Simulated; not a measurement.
Geometry (Å), basis def2-TZVPD:
```xyz
11

C     -0.84973    -0.84704     0.07635
C     -1.00146     0.61530    -0.25264
C      0.22650     0.12658     0.45819
N      1.44804     0.08197    -0.30346
H     -0.62497    -1.51696    -0.74193
H     -1.46524    -1.26652     0.86044
H     -1.72098     1.19833     0.30591
H     -0.87624     0.90478    -1.28676
H      0.29174     0.37157     1.51705
H      1.92128     0.97790    -0.28981
H      2.08625    -0.61202     0.06789
```

Output of a run of the program:

```
Functional definition: CAM-B3LYP
integrals: 0.12 GiB planned
1058 factors; their error is unknown
integrals: 0.16 GiB planned
505 factors; integrals over basis functions are off by at most 4.2e-6 eV
mean field: 1.75 GiB planned
mean field evaluation 1: about -4694.9747 eV, gradient 4.5e1 eV
mean field evaluation 2: about -4683.4488 eV, gradient 6.5e1 eV
mean field evaluation 4: about -4707.1276 eV, gradient 6.2e0 eV
mean field evaluation 8: about -4707.4694 eV, gradient 3.6e-1 eV
mean field evaluation 16: about -4707.4314 eV, gradient 3.5e-3 eV
mean field evaluation 32: about -4706.1529 eV, gradient 2.9e0 eV
mean field -4707.43134899 eV, -172.9949112637 hartree, gradient 1.9e-5 eV, S^2 2.004629; 4 other end points of the search recorded, 0 dependent functions left out
reference -4707.43148168 eV, -172.9949161401 hartree; 17, 15 occupied and 194, 196 virtual orbitals, 1058 factors
Total energy: -4707.43148168 eV, -172.9949161401 hartree
```

### Question
Write an input that produces this run.

### Answer
One answer among several that fit: 
Input:
```yaml
crystal:
  periodic: [false, false, false]
  atoms:
    - {symbol: C, position_ang: [-0.84972708, -0.84703727, 0.07635384]}
    - {symbol: C, position_ang: [-1.00145512, 0.61530386, -0.25263998]}
    - {symbol: C, position_ang: [0.22649702, 0.12658270, 0.45818837]}
    - {symbol: N, position_ang: [1.44803905, 0.08197280, -0.30345838]}
    - {symbol: H, position_ang: [-0.62496805, -1.51695526, -0.74192684]}
    - {symbol: H, position_ang: [-1.46523650, -1.26651742, 0.86044423]}
    - {symbol: H, position_ang: [-1.72098136, 1.19832851, 0.30590941]}
    - {symbol: H, position_ang: [-0.87624038, 0.90478477, -1.28676381]}
    - {symbol: H, position_ang: [0.29173597, 0.37157266, 1.51705422]}
    - {symbol: H, position_ang: [1.92128146, 0.97790048, -0.28980903]}
    - {symbol: H, position_ang: [2.08624664, -0.61201908, 0.06788706]}
basis:
  gaussian:
    orbitals: def2-TZVPD
hamiltonian:
  xc: {name: CAM-B3LYP}
magnetization: {spin_polarized: true, initial_magnetization: 2}
```

This state (charge 0, triplet) is run at the relaxed geometry of the species with charge 0 and multiplicity 1, and is a spin state other than that species' own.
